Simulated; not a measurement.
Two members of one family (Series CuX(CO)), computed with an electronic-structure code in the gas phase. The two geometries come from different levels. Binding counts from free atoms in the multiplicity of their measured ground term, without zero-point energy. Names give formal oxidation states. A dash marks a value that wasn't run or was left out as unsound. The structures are stationary points that may keep the symmetry of their start. Remarks come from the PBE and PBE0 runs and from stability tests at other levels; not every state was tested. HOMO above LUMO (over both spins in singlets and doublets, within one spin in higher multiplets; at PBE or PBE0), or a gap under 0.15 eV within one spin, warns that the state may not be the lowest or that an electron is smeared out.

First: Cu(CO)Cl (singlet, charge 0, r2SCAN-D4/def2-TZVP geometry).

Cartesian coordinates in Å:
```
Cu -0.471 0.023 -0.453
C 0.805 -0.039 0.775
O 1.622 -0.078 1.560
Cl -1.956 0.095 -1.882
```

```json
{"level": "PBE-D4/def2-TZVP", "HOMO (eV)": "-6.74", "LUMO (eV)": "-3.47", "gap (eV)": "3.27", "vertical IE (eV)": "10.20", "vertical triplet (eV)": "4.27", "binding per atom (eV)": "4.38"}
{"level": "r2SCAN-D4/def2-TZVP", "HOMO (eV)": "-7.00", "LUMO (eV)": "-3.35", "gap (eV)": "3.65", "vertical IE (eV)": "10.26", "vertical triplet (eV)": "4.16", "binding per atom (eV)": "4.26"}
{"level": "B97M-V/def2-TZVP", "HOMO (eV)": "-6.98", "LUMO (eV)": "-3.27", "gap (eV)": "3.71", "vertical IE (eV)": "–", "vertical triplet (eV)": "–", "binding per atom (eV)": "4.19"}
{"level": "B3LYP-D4/def2-TZVP", "HOMO (eV)": "-7.65", "LUMO (eV)": "-2.84", "gap (eV)": "4.81", "vertical IE (eV)": "–", "vertical triplet (eV)": "–", "binding per atom (eV)": "4.05"}
{"level": "PBE0-D4/def2-TZVP", "HOMO (eV)": "-7.88", "LUMO (eV)": "-2.58", "gap (eV)": "5.30", "vertical IE (eV)": "10.22", "vertical triplet (eV)": "4.01", "binding per atom (eV)": "4.11"}
```

Metal–donor distances: 1 × C 1.77 Å, 1 × Cl 2.06 Å. Remarks: gap within one spin near zero at PBE or PBE0 (+1 doublet).

Second: Cu(CO)F (singlet, charge 0, B3LYP-D4/def2-TZVP geometry).

```xyz
4

Cu   -0.222    0.107    0.695
C     0.316   -0.153   -0.991
O     0.654   -0.316   -2.054
F    -0.748    0.363    2.351
```

Problem. Estimate the same table for the second.

Solution. 
```
              level  HOMO (eV)  LUMO (eV)  gap (eV)  vertical IE (eV)  vertical triplet (eV)  binding per atom (eV)
   PBE-D4/def2-TZVP      -6.99      -3.40      3.59             10.82                   4.28                   4.59
r2SCAN-D4/def2-TZVP      -7.12      -3.26      3.86             10.72                   4.00                   4.41
   B97M-V/def2-TZVP      -7.11      -3.18      3.93                 –                      –                   4.34
 B3LYP-D4/def2-TZVP      -8.23      -2.76      5.47                 –                      –                   4.24
  PBE0-D4/def2-TZVP      -8.40      -2.48      5.92             10.60                   3.76                   4.24
```

Metal–donor distances: 1 × C 1.79 Å, 1 × F 1.76 Å.

Wall-clock times with 4 atoms in the input: B3LYP-D4/def2-TZVP single point (2 runs), 1.1 to 1.4 s each; B97M-V/def2-TZVP single point (2 runs), 2.6 to 3.4 s each; B3LYP-D4/def2-TZVP relaxation, 6 s; PBE-D4/def2-TZVP single point (6 runs), 0.8 to 21 s each; PBE0-D4/def2-TZVP single point (6 runs), 1.1 to 18 s each; r2SCAN-D4/def2-TZVP relaxation, 8 s; r2SCAN-D4/def2-TZVP single point (6 runs), 1.6 to 68 s each. They ran on 4 threads of Arm Neoverse V2 or Intel Xeon Platinum 8259CL. Launch command: `dft run in.yaml --threads 4 --pin off --events-out ev --progress --plain --max-ram 3916MiB`. The times give a sense of scale, and aren't a controlled comparison. The hosts were shared with other jobs. The program was a development build.
